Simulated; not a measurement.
`C[SiH2][SiH](O)O` + `BO` → `BO[SiH2]C` + `O[SiH2]O`  (cleavage of the Si–Si bond)

Computed with an electronic-structure code on PBE0-D4/def2-TZVP structures; ΔE is electronic, products minus reactants. CCSD(T)/CBS adds triple-zeta CCSD(T) − MP2 to the extrapolated MP2 energy (def2 sets, frozen cores). This one scheme is used for every species. DFT in def2-TZVPP. One conformer a species, not always the lowest.

`C[SiH2][SiH](O)O`:

Z-matrix (Å, degrees):
```
C
Si 1 1.880
H 1 1.093 2 111.1
H 1 1.092 2 110.3 3 -120.0
H 1 1.092 2 110.8 3 119.9
Si 2 2.345 1 111.1 3 62.5
H 2 1.491 1 110.1 3 -58.5
H 2 1.491 1 110.1 3 -176.7
O 6 1.651 2 103.9 1 56.7
O 6 1.651 2 113.2 1 -65.3
H 6 1.487 2 114.6 1 177.4
H 9 0.959 6 117.6 2 172.3
H 10 0.958 6 117.4 2 52.0
```

`BO`:

Z-matrix (Å, degrees):
```
B
O 1 1.348
H 1 1.196 2 116.8
H 1 1.202 2 120.7 3 -180.0
H 2 0.961 1 113.5 3 180.0
```

`BO[SiH2]C`:

Z-matrix (Å, degrees):
```
Si
O 1 1.663
C 1 1.855 2 108.8
H 1 1.485 2 106.8 3 120.0
H 1 1.488 2 109.0 3 -121.7
B 2 1.345 1 132.5 3 120.3
H 3 1.092 1 111.0 2 -62.7
H 3 1.093 1 110.3 2 177.5
H 3 1.092 1 110.8 2 57.8
H 6 1.205 2 120.2 1 0.2
H 6 1.200 2 118.1 1 -179.7
```

`O[SiH2]O`:

```xyz
7

O     0.783   -0.313   -1.180
Si   -0.028    0.430    0.039
O    -0.723   -0.616    1.096
H     1.564   -0.819   -0.952
H     0.883    1.235    0.884
H    -1.044    1.251   -0.659
H    -1.436   -1.168    0.773
```

CCSD(T)/CBS gives -104.0 kJ/mol.

(1) Another level gave -98.1 kJ/mol. Which?
A. MP2/def2-TZVPP
B. PBE0/def2-TZVPP
C. r2SCAN/def2-TZVPP
D. PBE/def2-TZVPP

Largest T1 diagnostic among the species: 0.014.

## Answers

(1) C. r2SCAN -98.1, MP2/def2-TZVPP -110.8, PBE -78.2, PBE0 -87.6 kJ/mol.

From PBE to PBE0 (25 % exact exchange), in def2-TZVPP and without D4, ΔE moves by −9.4 kJ/mol. The D4 term adds +4.9 kJ/mol with B3LYP and +3.0 kJ/mol with PBE0; it sums over pairs of atoms, weighted by their polarisabilities, and B3LYP, whose exchange is more repulsive, gets the larger term. In def2-TZVPP, CCSD(T) changes the Hartree–Fock value by +28.9 kJ/mol (the triples alone add +4.1 kJ/mol) and MP2 changes it by +21.6 kJ/mol.

CCSD(T)/CBS has its own doubt, a few kJ/mol and more with outer-core shells, so smaller differences from it don't rank the levels.

B3LYP here is the variant with VWN-RPA as its local correlation; programs differ in this.

Wall times of runs on species here (5 to 13 atoms): PBE0-D4/def2-TZVPP single point (4 runs), 0.65 to 1.7 s each; PBE0-D4/def2-TZVP relaxation (4 runs), 3.9 to 19 s each; PBE0-D4/def2-TZVP vibrational analysis (3 runs), 13 to 63 s each; CCSD(T)/def2-TZVPP single point (4 runs), 2.5 to 98 s each. They ran on 2 to 4 threads of AMD EPYC 9R45 or Arm Neoverse V1 (where recorded). Some hosts were shared, and the program was a development build.
